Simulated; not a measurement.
Basis sets compared for cis-NiH2(NCMe)2 (C4H8N2Ni). The state is a singlet with charge 0. Geometry PBE0-D4/def2-SVP. The program on 4 threads of Arm Neoverse V1 on a shared host; times are rough, and most runs start from earlier orbitals.

```xyz
15

C     0.107   -2.334    0.252
C     0.795   -3.466    0.839
C     0.043    2.345   -0.143
C     0.698    3.578    0.244
N    -0.464   -1.450   -0.231
N    -0.503    1.377   -0.470
Ni   -1.430   -0.107   -1.037
H    -2.404    0.651   -1.806
H    -2.382   -1.009   -1.666
H     0.330   -4.407    0.509
H     0.747   -3.417    1.937
H     1.853   -3.472    0.536
H     0.217    4.436   -0.250
H     1.759    3.556   -0.045
H     0.635    3.720    1.333
```

The restricted singlet is unstable towards broken spin symmetry in Hartree–Fock (as tested in another run); at PBE-D4/def2-SVP, PBE-D4/def2-TZVP, PBE0-D4/def2-SVP, PBE0-D4/def2-TZVP this wasn't settled. No other spin state of charge 0 was run.

Binding counts from free atoms (C triplet, N quartet, Ni triplet, H doublet) in the same basis, without a counterpoise term.

| level | functions | energy (Eh) | HOMO (eV) | LUMO (eV) | binding per atom (eV) | wall time |
| --- | --- | --- | --- | --- | --- | --- |
| PBE-D4/def2-SVP | 155 | -1774.0917 | -3.29 | -0.71 | 4.31 | 2.1 s |
| PBE0-D4/def2-SVP | 155 | -1774.0659 | -4.62 | 0.20 | 4.09 | 3 s |

(1) Estimate the rows for PBE-D4/def2-TZVP (with forces), PBE0-D4/def2-TZVP.

## Answers

(1) 
| level | functions | energy (Eh) | HOMO (eV) | LUMO (eV) | binding per atom (eV) | wall time |
| --- | --- | --- | --- | --- | --- | --- |
| PBE-D4/def2-TZVP (with forces) | 279 | -1774.6194 | -3.59 | -0.90 | 4.24 | 4.8 s |
| PBE0-D4/def2-TZVP | 279 | -1774.5833 | -4.95 | 0.06 | 4.04 | 8.5 s |
